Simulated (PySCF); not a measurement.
**Finite-field polarisability of O- (oxygen, charge -1)**

[He] 2s2 2p5, 2P determinant. All numbers are calculated (PySCF 2.14, the spin-free X2C one-electron Hamiltonian (Gaussian nucleus), in dyall-av3z (15s9p3d2f, 71 functions)). Frozen: 1s2. Energy changes in a uniform field (μhartree):

```json
{"axis": "x", "F (au)": "0.0049", "HF": "-99.616", "MP2": "-117.666", "CCSD": "-115.696", "CCSD(T)": "-119.577"}
{"axis": "x", "F (au)": "0.0098", "HF": "-398.685", "MP2": "-471.117", "CCSD": "-463.272", "CCSD(T)": "-478.882"}
{"axis": "y", "F (au)": "0.0037", "HF": "-101.875", "MP2": "-127.575", "CCSD": "-124.940", "CCSD(T)": "-134.336"}
{"axis": "y", "F (au)": "0.0074", "HF": "-408.711", "MP2": "-510.828", "CCSD": "-500.893", "CCSD(T)": "-538.509"}
```

By symmetry the remaining axis equals y.

Question: Derive α along x at CCSD(T) from the two fields.

Answer: With ΔE = −αF²/2 − γF⁴/24, α = −(16 ΔE(F) − ΔE(2F))/(6F²) = 9.957 bohr³.

Question: And the mean polarisability at each level?

Answer: The components xx, yy, zz at CCSD(T) are 9.957, 19.61, 19.61, the third axis being equal by symmetry to one of the two computed. Means: HF 12.68, MP2 15.69, CCSD 15.37, CCSD(T) 16.39 bohr³.

The polarisability of an anion needs two sets of diffuse s and p functions; this basis lacks them, so these values show the method and not the converged property.
